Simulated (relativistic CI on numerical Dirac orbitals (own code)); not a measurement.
One change at a time: Og100+

Base calculation: Dirac-Coulomb-Breit CI, separate exchange-only KLI orbitals for each configuration, model QED, unscaled Slater integrals.

Configurations in the expansion (outside the closed core [Ne]): 3s2.3p6, 3s2.3p5.3d, 3s.3p6.3d, 3s2.3p5.4s, 3s2.3p5.4p, 3s2.3p5.4d, 3s2.3p5.4f, 3s.3p6.4s, 3s.3p6.4p, 3s2.3p5.5s, 3s2.3p5.5p, 3s.3p6.4d, 3p6.3d.4p, 3s.3p6.4f, 3s2.3p5.5d, 3s2.3p5.5f, 3s2.3p5.5g, 3s2.3p5.6s, 3s2.3p5.6p, 3s2.3p5.6d, 3s.3p6.5s, 3s.3p6.5p, 3p6.3d2, 3p5.3d3, 3p5.3d2.4s, 3p5.3d2.4p, 3p5.3d2.4d, 3p5.3d2.4f, 3p6.3d.4s, 3p5.3d.4s2, 3p5.3d.4s.4p, 3p5.3d.4s.4d, 3p5.3d.4s.4f. Double excitations out of closed p, d and f shells are left out; levels of such configurations are missing from the list, as are those of other unlisted configurations, and high levels can miss mixing partners. These lack a partner that the ground configuration has and come out too high: 3s2.3p5.5s, 3s2.3p5.5p, 3s2.3p5.5d, 3s2.3p5.5f, 3s2.3p5.5g.

Variants: (1) one mean potential for all configurations. Shifts of the energy above 3s2.3p6 1S_0, in eV, for the lowest level and the first level of each name with at least 55 % of one term (blank where a level changes its place among those of its configuration and J or its character, or is not in the variant):

| Level | Base | Δ(1) |
| --- | --- | --- |
| 3s2.3p6 1S_0 | 0.00 | 0.00 |
| 3s2.3p5.3d 3P°_0 | 443.97 | -1.52 |
| 3s2.3p5.3d 3P°_1 | 466.83 | -1.53 |
| 3s2.3p5.3d 3F°_4 | 1123.63 | -1.52 |
| 3s2.3p5.3d 3D°_3 | 1154.90 | -1.52 |
| 3s2.3p5.3d 1P°_1 | 1207.93 | -1.53 |
| 3s2.3p5.3d 3F°_2 | 4454.20 | -1.51 |
| 3s.3p6.3d 3D_1 | 4883.70 | -1.53 |
| 3s.3p6.3d 3D_2 | 4898.56 | -1.53 |
| 3s.3p6.3d 3D_3 | 5553.23 | -1.52 |
| 3s.3p6.3d 1D_2 | 5583.06 | -1.51 |
| 3s2.3p5.4s 3P°_2 | 6201.40 | -3.74 |
| 3s2.3p5.4s 1P°_1 | 6210.13 | -3.71 |
| 3s2.3p5.4p 3D_3 | 7922.60 | -3.44 |
| 3s2.3p5.4p 1P_1 | 7922.81 | -3.44 |
| 3s2.3p5.4p 3P_2 | 7934.16 | -3.41 |
| 3s2.3p5.4p 1S_0 | 7975.12 | -3.27 |
| 3s2.3p5.4d 3P°_0 | 8128.77 | -3.81 |
| 3s2.3p5.4d 3P°_1 | 8137.43 | -3.79 |
| 3s2.3p5.4d 3F°_4 | 8408.73 | -3.76 |
| 3s2.3p5.4d 1P°_1 | 8413.99 | -3.75 |
| 3s2.3p5.4d 3D°_3 | 8420.49 | -3.73 |

At this charge energies of transitions that change n are usually good to better than 1 %, and those within a shell (Δn = 0) to a few per cent.

Ionisation energy from the two ground configurations alone: base 17518.3 eV.

LS names give the leading component of a level, which can be under half, so a name can repeat, a term be missing and a line seem to break the LS rules.

Time and hardware: of two timed runs behind this, the shorter needed 2.9 s of wall time and the longer 3.4 s, on one thread of Intel Xeon 6975P-C (Granite Rapids). The hosts were shared with other jobs.
